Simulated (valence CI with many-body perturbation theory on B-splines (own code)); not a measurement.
## Sensitivity of CI+MBPT for Tc36+

Calculated by relativistic CI+MBPT: five valence electrons over a frozen Dirac-Fock core [He], a basis of 6 s, 6 p, 5 d, 3 f, 1 g functions for each j, with the one-electron correlation potential Σ1 (screened to all orders), the two-electron term Σ2, the three-electron term Σ3, Breit, model QED; selected single and double excitations, second order for the rest, scaled by the run's own slope (own B-spline code, finite nucleus).

No measured spectrum was set against this ion. As an estimate, large intervals hold to a few tenths of a per cent, small ones and those within an open d or f shell to about a per cent. Among the levels kept, up to 4200 cm⁻¹ of a level comes from second order outside the variational space, and about a tenth of that is noise between levels of different J, which matters for small intervals.

The reference run has the lowest level (2s^2 2p1/2^2 2p3/2) J=3/2 and an ionisation energy of 5056.22 eV. Its largest variational space holds 12660 state functions.

Levels are named by their leading jj configuration (3d3/2^4 stands for four electrons in 3d with j = 3/2), which in mixed levels can hold well under half, so a name can repeat and another be missing. Letters in brackets count levels of one name in rising energy.

Changed runs:
A. natural orbitals for correlation on → off
B. Breit term on → off; QED terms on → off
C. orbitals per symmetry with explicit Σ2 and valence Breit (the others get mean screening factors) 5 → 2
D. scale of Σ2 1 → -1 (bad on purpose)

Excitation energies of the reference run in cm⁻¹, and shifts in cm⁻¹:

```
                       Level  Reference      A       B      C      D
  (2s^2 2p1/2 2p3/2^2) J=3/2     890634   -696  +14321   -165   +501
  (2s^2 2p1/2 2p3/2^2) J=5/2    1021770   +941  +29082   -136    -44
  (2s^2 2p1/2 2p3/2^2) J=1/2    1197630   +926  +11914   +198  -1025
        (2s^2 2p3/2^3) J=3/2    2092420   +183  +32911    -13   -611
  (2s 2p1/2^2 2p3/2^2) J=5/2    2178290   +478  +24924    +67  +3022
  (2s 2p1/2^2 2p3/2^2) J=1/2    2567420  +3088  +12961   +464  +2960
  (2s 2p1/2^2 2p3/2^2) J=3/2    2574980  +3584  +21622   +222  +4649
(2s 2p1/2 2p3/2^3) J=3/2 [a]    3227790  +1659  +31480   +157  +3424
    (2s 2p1/2 2p3/2^3) J=5/2    3421820  +3544  +45461   +111  +3435
    (2s 2p1/2 2p3/2^3) J=1/2    3619140  +4264  +31318   +251  +5408
(2s 2p1/2 2p3/2^3) J=3/2 [b]    3715570  +5961  +40312   +180  +6164
          (2s 2p3/2^4) J=1/2    4655770  +4749  +46812   +360  +4568
      Ionisation energy (eV)    5056.22  -0.76   +2.66  -0.06  -0.05
```

Timing: 4 timed runs behind this needed 13 to 16 s of wall time each, on one thread of Intel Xeon 6975P-C (Granite Rapids). The hosts were shared, so the times are rough.
